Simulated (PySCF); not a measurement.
Electrostatic solvation of a mixed set.

All values: PBE0/pcSseg-1 (PySCF, non-relativistic), each on one gas-phase PBE0-D3(BJ)/def2-SVP geometry that isn't relaxed in the solvent. The solvent is an IEF-PCM continuum (cavity from Bondi-type radii × 1.2). Only the electrostatic response of the medium enters. Spin–orbit coupling is left out although an atom past zinc is present.

Question: Order them by E(solvent) − E(gas) in dichloromethane (ε = 8.93), most negative first (kcal/mol).
A. `[CH3:1][CH2:2][CH2:3][CH2:4][C:5]([NH2:6])=[O:7]` with C1–C2–C3–C4 180°, C2–C3–C4–C5 179°, C3–C4–C5–N6 177°, C4–C5–N6–H 0° and 179°
B. `[SeH:1][CH:2]1[CH2:3][CH2:4]1` with H–Se1–C2–C3 142°
C. `[CH3:1][O:2][CH2:3][C:4]#[O+:5]` (charge +1) with C1–O2–C3–C4 88°
D. `[CH2:1]=[CH:2][CH2:3][SeH:4]` with C1–C2–C3–Se4 -117°, C2–C3–Se4–H 58°

Answer: C (-57.9), A (-7.6), D (-2.9), B (-2.3).

| SMILES | charge | ΔE (kcal/mol) | polarisation term (kcal/mol) | HOMO shift (eV) | dipole gas (D) | dipole solvent (D) | atoms |
| --- | --- | --- | --- | --- | --- | --- | --- |
| COCC#[O+] | 1 | -57.9 | -58.8 | +4.35 | – | – | 10 |
| CCCCC(N)=O | 0 | -7.6 | -9.0 | -0.21 | 3.70 | 4.79 | 18 |
| C=CC[SeH] | 0 | -2.9 | -3.1 | -0.07 | 1.21 | 1.56 | 10 |
| [SeH]C1CC1 | 0 | -2.3 | -2.6 | -0.09 | 1.43 | 1.82 | 10 |

The ion comes first with 57.9 kcal/mol, the neutral species gain 7.6 at most. The polarisation term is half the interaction of the solute with the induced surface charges. No dipole is given for ions, as it depends on the origin.

Cost: 8 timed runs behind this (PBE0/pcSseg-1 NMR shielding; inputs of 10 to 18 atoms) took 8.1 to 27 s of wall time each (median 14 s), on one thread (processor not recorded).
